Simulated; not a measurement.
An input meant for SiHCl₃⁺ (charge 1, doublet).

```yaml
crystal:
  periodic: [false, false, false]
  atoms:
    - {symbol: Si, position_ang: [0.000795, -0.001355, 0.118548]}
    - {symbol: H, position_ang: [0.008140, -0.015821, 1.593191]}
    - {symbol: Cl, position_ang: [1.927012, 0.010484, -0.580868]}
    - {symbol: Cl, position_ang: [-0.971739, 1.674424, -0.548481]}
    - {symbol: Cl, position_ang: [-0.964218, -1.667732, -0.582390]}
basis:
  gaussian: {orbitals: def2-TZVP, fitting: {mean_field: def2-universal-jkfit}}
total_charge: 1
magnetization: {spin_polarized: true, initial_magnetization: 1}
hamiltonian: {xc: {name: HF}}
correlation: {method: mp2, frozen_orbitals: {Si: 0}}
scf: {lower_state_search: full}
output: {forces: true}
```

```sh
$ dft run in.yaml --threads 2 --pin off --events-out ev --progress --plain --max-ram 4352MiB
```

Output, abridged:

```
Functional definition: HF
Error: "frozen_orbitals" has no count for H
```

Q: Something in this input is off. What?

A: Frozen orbitals are typed for one element alone, and the program wants a count for each (the count typed has to fit that element's core, too). The input was rejected before any iteration.

Timing: the run behind this (5 atoms in its input) lasted 0.05 s of wall time on 2 threads of Arm Neoverse V1. The host was shared, so the time is rough. The program was a development build.
